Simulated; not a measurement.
The same ligand exchange along the group B, Al, Ga.

Gas-phase electronic energies from the program, PBE0-D4/def2-TZVP geometries. CBS: MP2 limit from def2 TZ/QZ plus the TZ coupled-cluster correction, frozen cores. This one scheme is used for every species. For Ga outer-core shells are correlated without core-valence functions, which leaves a few kJ/mol of doubt a bond. Scalar relativity is left out up to krypton. One conformer a species, not always the lowest.

Q: Order these by ΔE at CCSD(T)/CBS, lowest first. (An estimate is asked.)
A. `[OH][GaH][CH]=S` + H₂S → `[OH][GaH][SH]` + `C=S`
B. `[OH][AlH][CH]=S` + H₂S → `[OH][AlH][SH]` + `C=S`
C. `OBC=S` + H₂S → `OBS` + `C=S`

A: B (-25.0 kcal/mol), A (-22.8 kcal/mol), C (-13.4 kcal/mol).

Largest T1 diagnostic: 0.016, for `C=S`.

Wall times of runs on species here: PBE0-D4/def2-TZVP vibrational analysis (8 runs), 2.9 to 95 s each. They ran on 2 threads of Arm Neoverse V1 or Intel Xeon Platinum 8488C (where recorded). Some shared hosts; development build.
